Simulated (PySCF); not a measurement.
## Spinor energies of Po+ (polonium, charge +1)

Start: [Xe] 4f14 5d10 6s1 6p4; 6s1/2 filled at m_j = +1/2; 6p1/2 filled at m_j = +1/2; 6p3/2 filled at m_j = -1/2, +1/2, +3/2. Calculated with PySCF 2.14 in x2c-TZVPall-2c (11s11p9d3f, 110 functions): generalised Hartree-Fock with the X2C-1e Hamiltonian and a Gaussian nucleus; spin-orbit coupling (SO) screened by Boettger's factors. This is a chosen level, not necessarily the ground level.

```tsv
spinor shell	electrons	ε, screened SO (eV)	weight of nominal j (screened SO)	rms radius, screened SO (bohr)
1s1/2	2	-93609.8	1.000	0.0175
2s1/2	2	-17060.5	1.000	0.0706
2p1/2	2	-16374.6	1.000	0.0596
2p3/2	4	-13913.7	1.000	0.0681
3s1/2	2	-4222.3	1.000	0.180
3p1/2	2	-3913.1	1.000	0.172
3p3/2	4	-3352.8	1.000	0.189
3d3/2	4	-2853.4	1.000	0.165
3d5/2	6	-2735.4	1.000	0.170
4s1/2	2	-1030.0	1.000	0.393
4p1/2	2	-893.87	1.000	0.396
4p3/2	4	-752.89	1.000	0.431
4d3/2	4	-531.59	1.000	0.437
4d5/2	6	-504.56	1.000	0.448
4f5/2	6	-214.00	1.000	0.465
4f7/2	8	-208.04	1.000	0.467
5s1/2	2	-206.61	1.000	0.866
5p1/2	2	-156.57	1.000	0.923
5p3/2	4	-128.58	1.000	1.01
5d3/2	4	-54.796	0.992	1.23
5d5/2	6	-50.809	0.995	1.26
6s1/2	1	-33.898	0.999	2.19
6p3/2	3	-17.463	0.586	2.77
6p1/2	1	-19.534	0.641	2.63
```

```json
{"quantity": "E (hartree)", "screened SO": "-22219.02769"}
{"quantity": "M_J", "screened SO": "5/2"}
{"quantity": "⟨J²⟩", "screened SO": "8.778"}
{"quantity": "⟨L²⟩", "screened SO": "2.532"}
{"quantity": "⟨S²⟩", "screened SO": "3.769"}
```

Each row is a mean over spinors that exchange with the open shell spreads, by up to 5.285 eV (6p3/2).

Rows whose weight is well below 1 are mixtures of j = l ± 1/2: exchange outweighs spin-orbit coupling there, and the label is only the starting occupation.

Breit and QED terms are absent; they matter most for the inner s and p1/2 levels.

Densities and radii are taken from the X2C orbitals without a picture-change correction, which distorts them close to the nucleus.

Time and hardware: the PySCF run behind this took 13 s of wall time on one thread of Intel Xeon Platinum 8559C. The host was shared with other jobs. Work shared with other runs, such as the integrals, isn't counted.
